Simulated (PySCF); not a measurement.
Isomers of C5H6O2. Method used: PySCF, TDDFT PBE0/def2-SVPD, vertical, gas phase, core orbitals frozen in the response. Geometries: GFN2-xTB; one conformer of each isolated species. Triplets are in the Tamm–Dancoff approximation. 'Strongest' means the level of largest summed f among the lowest 6 singlets; it needn't be the same kind of state in each.

Question: Rank by computed energy of the strongest computed level, lowest first.
A. `C=C[C@H]1OCC1=O`
B. `C=COC(C=C)=O`
C. `C=CC(=O)CC=O`
D. `C=C=CC(=O)OC`

Answer: C (5.62 eV), B (6.25 eV), A (6.49 eV), D (6.93 eV).

```tsv
SMILES	strongest (eV)	LUMO (eV)	HOMO (eV)	first f ≥ 0.01 (nm)	gap (eV)	f (strongest)	S1 mainly
C=CC(=O)CC=O	5.62	-2.29	-7.68	221	5.38	0.19	H→L (84%)
C=COC(=O)C=C	6.25	-1.79	-7.50	248	5.71	0.34	H-1→L (97%)
C=C[C@H]1OCC1=O	6.49	-1.22	-7.42	207	6.20	0.14	H→L (85%)
C=C=CC(=O)OC	6.93	-1.23	-7.99	196	6.77	0.33	H→L (97%)
```

H and L stand for HOMO and LUMO.

Cost: 4 timed runs behind this (TDDFT PBE0/def2-SVPD; inputs of 13 atoms) needed 21 to 25 s of wall time each, on one thread of Arm Neoverse V1 or Arm Neoverse V2. The hosts were shared, so the times are rough.
